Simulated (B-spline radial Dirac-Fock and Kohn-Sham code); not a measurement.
## How core holes in Lr³⁺ decay

System: Lr³⁺ in the configuration [Rn] 5f14.

The run's input, task.json:

```json
{"items": [{
  "Z": 103,
  "q": 3,
  "cfg": [[1, 0, 2], [2, 0, 2], [2, 1, 6], [3, 0, 2], [3, 1, 6], [3, 2, 10], [4, 0, 2], [4, 1, 6], [4, 2, 10], [4, 3, 14], [5, 0, 2], [5, 1, 6], [5, 2, 10], [5, 3, 14], [6, 0, 2], [6, 1, 6]],
  "A": 266,
  "rrms": 5.9465,
  "do": ["binding", "quiet", "decay"],
  "holes": ["K", "L1", "L2", "L3", "M1", "M2", "M3", "M4", "M5", "N1", "N2", "N3", "N4", "N5", "N6", "N7"]
}]}
```

Run with: `python xray_run.py task.json out`

Method: independent-particle rates on relativistic LDA orbitals of the hole state (multipoles up to L = 3, Coulomb Auger matrix elements, transition energies from Dirac-Fock). Computed with a radial atomic solver.

Partial widths are in eV. Coster-Kronig decay leaves a hole in the same principal shell; its rates are the weakest part of the model, often 1.5 to 2.5 times too large and more for N holes. Holes without an open Auger channel, or with an unreliable SCF state, are not listed.

```
 hole  radiative  Auger  Coster-Kronig  total  fluorescence yield  lifetime (fs)
   1s        142   2.60              0    145               0.982        0.00455
   2s       4.45   2.41           11.5   18.4               0.242         0.0358
2p1/2       7.44   3.17           2.59   13.2               0.564         0.0499
2p3/2       6.05   5.23              0   11.3               0.536         0.0584
   3s      0.239   1.93           19.3   21.4              0.0112         0.0307
3p1/2      0.244   2.02           14.9   17.2              0.0142         0.0383
3p3/2      0.275   3.13           9.40   12.8              0.0215         0.0514
3d3/2      0.390   4.36          0.539   5.29              0.0738          0.125
3d5/2      0.354   4.72              0   5.07              0.0698          0.130
   4s     0.0176  0.678           12.7   13.4             0.00132         0.0492
4p1/2     0.0205  0.724           12.1   12.9             0.00159         0.0510
4p3/2     0.0132  0.852           9.10   9.96             0.00133         0.0661
4d3/2    0.00977   1.01           5.50   6.52             0.00150          0.101
4d5/2    0.00765   1.16           5.05   6.21             0.00123          0.106
4f5/2   0.000334   1.05              0   1.05            0.000317          0.625
4f7/2   0.000291   1.12              0   1.13                   ?              ?
```

Task: What are the fluorescence yield and the lifetime of the 4f7/2 hole?

Result: The yield is the radiative width over the total, 0.000259, and the lifetime is ħ/Γ = 0.585 fs.
